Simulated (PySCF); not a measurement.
**Finite-field polarisability of Ne⁺ (neon, charge +1)**

[He] 2s2 2p5, 2P determinant. All numbers are calculated (PySCF 2.14, the non-relativistic Hamiltonian (point nucleus), in def2-TZVPPD (6s4p3d1f, 40 functions)). Frozen: 1s2. Energy changes in a uniform field (μhartree):

| axis | F (au) | HF | MP2 | CCSD | CCSD(T) |
| --- | --- | --- | --- | --- | --- |
| x | 0.012 | -92.408 | -96.237 | -95.886 | -96.214 |
| x | 0.024 | -369.664 | -384.993 | -383.588 | -384.900 |
| y | 0.013 | -100.501 | -106.210 | -105.898 | -106.419 |
| y | 0.026 | -402.116 | -424.981 | -423.733 | -425.821 |

By symmetry the remaining axis equals y.

Q: Derive α along x at CCSD(T) from the two fields.

A: With ΔE = −αF²/2 − γF⁴/24, α = −(16 ΔE(F) − ΔE(2F))/(6F²) = 1.336 bohr³.

Q: And the mean polarisability at each level?

A: The components xx, yy, zz at CCSD(T) are 1.336, 1.259, 1.259, the third axis being equal by symmetry to one of the two computed. Means: HF 1.221, MP2 1.283, CCSD 1.279, CCSD(T) 1.285 bohr³.
